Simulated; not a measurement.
Reaction (ligand exchange at a B–C bond): `BCBF` + `CNC` → `CN(C)BF` + `BC`

Computed with an electronic-structure code on PBE0-D4/def2-TZVP structures; ΔE is electronic, products minus reactants. CCSD(T)/CBS adds triple-zeta CCSD(T) − MP2 to the extrapolated MP2 energy (def2 sets, frozen cores). This one scheme is used for every species. Functionals use def2-TZVPP. HSE06 is defined as in plane-wave codes. One conformer a species, not always the lowest.

`BCBF`:

Cartesian coordinates in Å:
```
B -0.333 1.209 0.396
C 0.365 0.145 -0.488
B 0.023 -1.277 0.050
F 0.969 -2.015 0.612
H -1.529 1.264 0.436
H 0.299 1.970 1.068
H -0.159 0.171 -1.457
H 1.439 0.289 -0.609
H -1.074 -1.757 -0.008
```

`CNC`:

Cartesian coordinates in Å:
```
C -0.136 0.551 -1.067
N -0.631 0.213 0.247
C 0.220 -0.726 0.941
H -0.780 1.304 -1.526
H -0.160 -0.337 -1.705
H 0.900 0.932 -1.072
H -0.737 1.053 0.801
H 0.215 -1.683 0.410
H -0.164 -0.906 1.947
H 1.272 -0.402 1.024
```

`CN(C)BF`:

Z-matrix (Å, degrees):
```
C
N 1 1.441
H 1 1.096 2 111.0
H 1 1.096 2 111.0 3 119.8
H 1 1.090 2 109.9 3 -120.1
C 2 1.444 1 114.5 3 -60.0
B 2 1.390 1 122.2 3 120.0
H 6 1.096 2 110.8 1 59.7
H 6 1.096 2 110.8 1 -59.9
H 6 1.089 2 110.1 1 179.9
F 7 1.341 2 120.0 1 -180.0
H 7 1.197 2 121.3 1 0.0
```

`BC`:

Cartesian coordinates in Å:
```
B 0.458 -0.404 0.633
C -0.402 0.249 -0.478
H 0.295 -0.118 1.785
H 1.349 -1.158 0.359
H -1.390 0.587 -0.162
H 0.162 1.165 -0.731
H -0.472 -0.321 -1.406
```

Q: Is it downhill or uphill in electronic energy at CCSD(T)/CBS, and by how much? (Best estimate.)

A: The calculation gave: Downhill: ΔE = -30.0 kcal/mol.

Q: What do these levels give: HSE06-D4, BHLYP-D4, CAM-B3LYP-D4, MP2/def2-SVP, CCSD/def2-SVP, HF/CBS(def2)? (Best estimate.)

A: The calculation gave: HSE06-D4 -29.5, BHLYP-D4 -31.1, CAM-B3LYP-D4 -31.2, MP2/def2-SVP -32.6, CCSD/def2-SVP -32.1, HF/CBS(def2) -29.6 kcal/mol.

Largest T1 diagnostic among the species: 0.013.

From BLYP to BHLYP (50 % exact exchange), in def2-TZVPP and without D4, ΔE moves by −0.9 kcal/mol. Leaving LDA and LC-ωPBE aside and taking each functional with its dispersion term where it has one, the values, not all of them listed here, spread over 2.4 kcal/mol, from CAM-B3LYP-D4 to revPBE-D4. LDA lies −2.8 kcal/mol from PBE without D4.

Wall-clock times of runs on species here (7 to 12 atoms): revPBE-D4/def2-TZVPP single point (4 runs), 1.2 to 1.8 s each on 2 to 4 threads; PBE0-D4/def2-TZVPP single point (4 runs), 1.3 to 2.4 s each on 2 to 4 threads; LC-wPBE/def2-TZVPP single point (2 runs), 1.5 to 2.2 s each on 2 threads; CAM-B3LYP-D4/def2-TZVPP single point (4 runs), 1.6 to 2.8 s each on 2 to 4 threads; PBE0-D4/def2-TZVP relaxation (4 runs), 10 to 19 s each on 2 to 4 threads; PBE0-D4/def2-TZVP vibrational analysis (4 runs), 38 to 86 s each on 2 to 4 threads. They ran on Arm Neoverse V2 or Intel Xeon 6975P-C (where recorded). Some hosts were shared with other jobs. The program was a development build.
